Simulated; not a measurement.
The numbers below are computed, except where a source is named.
All-electron atom: Fm V in [Rn] 5f10 (the NIST ground configuration).

Level of theory: scalar-relativistic Kohn-Sham, PBEsol, spin-polarised, spherical densities, finite nucleus; open shells are filled with parallel spins first (spin-orbit coupling, left out, can overturn this in heavy ions); Fermi nuclear charge, rms radius 5.89 fm (estimated from 0.836 A^(1/3) + 0.57 fm) (a radial shooting solver on a logarithmic mesh with Libxc functionals).

Energy parts (eV):
| part | energy |
|---|---|
| total | -943732.19 |
| kinetic | 1152914.35 |
| electron-nucleus | -2424516.14 |
| Hartree | 342586.12 |
| exchange-correlation | -14716.52 |

Orbitals (lengths in bohr, moments of r in powers of bohr):
[
 {"orbital": "1s up", "occ.": "1", "eigenvalue (eV)": "-142563.6", "<r^2>": "0.0002051"},
 {"orbital": "1s down", "occ.": "1", "eigenvalue (eV)": "-142563.6", "<r^2>": "0.0002051"},
 {"orbital": "2s up", "occ.": "1", "eigenvalue (eV)": "-27588.97", "<r^2>": "0.003028"},
 {"orbital": "2s down", "occ.": "1", "eigenvalue (eV)": "-27588.94", "<r^2>": "0.003028"},
 {"orbital": "2p up", "occ.": "3", "eigenvalue (eV)": "-22192.20", "<r^2>": "0.002845"},
 {"orbital": "2p down", "occ.": "3", "eigenvalue (eV)": "-22192.17", "<r^2>": "0.002845"},
 {"orbital": "3s up", "occ.": "1", "eigenvalue (eV)": "-7182.871", "<r^2>": "0.01944"},
 {"orbital": "3s down", "occ.": "1", "eigenvalue (eV)": "-7182.255", "<r^2>": "0.01944"},
 {"orbital": "3p up", "occ.": "3", "eigenvalue (eV)": "-5712.826", "<r^2>": "0.02162"},
 {"orbital": "3p down", "occ.": "3", "eigenvalue (eV)": "-5712.171", "<r^2>": "0.02162"},
 {"orbital": "3d up", "occ.": "5", "eigenvalue (eV)": "-4596.288", "<r^2>": "0.01815"},
 {"orbital": "3d down", "occ.": "5", "eigenvalue (eV)": "-4595.763", "<r^2>": "0.01815"},
 {"orbital": "4s up", "occ.": "1", "eigenvalue (eV)": "-1950.379", "<r^2>": "0.08812"},
 {"orbital": "4s down", "occ.": "1", "eigenvalue (eV)": "-1949.966", "<r^2>": "0.08813"},
 {"orbital": "4p up", "occ.": "3", "eigenvalue (eV)": "-1471.735", "<r^2>": "0.1054"},
 {"orbital": "4p down", "occ.": "3", "eigenvalue (eV)": "-1471.378", "<r^2>": "0.1054"},
 {"orbital": "4d up", "occ.": "5", "eigenvalue (eV)": "-1046.509", "<r^2>": "0.1140"},
 {"orbital": "4d down", "occ.": "5", "eigenvalue (eV)": "-1046.108", "<r^2>": "0.1139"},
 {"orbital": "4f up", "occ.": "7", "eigenvalue (eV)": "-616.4739", "<r^2>": "0.1078"},
 {"orbital": "4f down", "occ.": "7", "eigenvalue (eV)": "-615.8666", "<r^2>": "0.1077"},
 {"orbital": "5s up", "occ.": "1", "eigenvalue (eV)": "-486.0190", "<r^2>": "0.3589"},
 {"orbital": "5s down", "occ.": "1", "eigenvalue (eV)": "-484.1740", "<r^2>": "0.3580"},
 {"orbital": "5p up", "occ.": "3", "eigenvalue (eV)": "-332.2981", "<r^2>": "0.4634"},
 {"orbital": "5p down", "occ.": "3", "eigenvalue (eV)": "-329.9958", "<r^2>": "0.4621"},
 {"orbital": "5d up", "occ.": "5", "eigenvalue (eV)": "-186.3900", "<r^2>": "0.6214"},
 {"orbital": "5d down", "occ.": "5", "eigenvalue (eV)": "-183.7786", "<r^2>": "0.6205"},
 {"orbital": "5f up", "occ.": "7", "eigenvalue (eV)": "-52.7140", "<r^2>": "1.233"},
 {"orbital": "5f down", "occ.": "3", "eigenvalue (eV)": "-50.2053", "<r^2>": "1.265"},
 {"orbital": "6s up", "occ.": "1", "eigenvalue (eV)": "-106.2191", "<r^2>": "1.658"},
 {"orbital": "6s down", "occ.": "1", "eigenvalue (eV)": "-104.0583", "<r^2>": "1.677"},
 {"orbital": "6p up", "occ.": "3", "eigenvalue (eV)": "-68.3546", "<r^2>": "2.507"},
 {"orbital": "6p down", "occ.": "3", "eigenvalue (eV)": "-66.8337", "<r^2>": "2.554"},
 {"orbital": "6d up", "occ.": "0", "eigenvalue (eV)": "-35.6050", "<r^2>": "4.879"},
 {"orbital": "6d down", "occ.": "0", "eigenvalue (eV)": "-34.8664", "<r^2>": "5.021"},
 {"orbital": "7s up", "occ.": "0", "eigenvalue (eV)": "-34.2427", "<r^2>": "8.063"},
 {"orbital": "7s down", "occ.": "0", "eigenvalue (eV)": "-33.8308", "<r^2>": "8.200"}
]

The highest occupied level is 5f down at -50.205 eV. Spin moment in Bohr magnetons: 4.

The calculation behind this took 0.37 s (wall time) on one thread (processor not recorded).
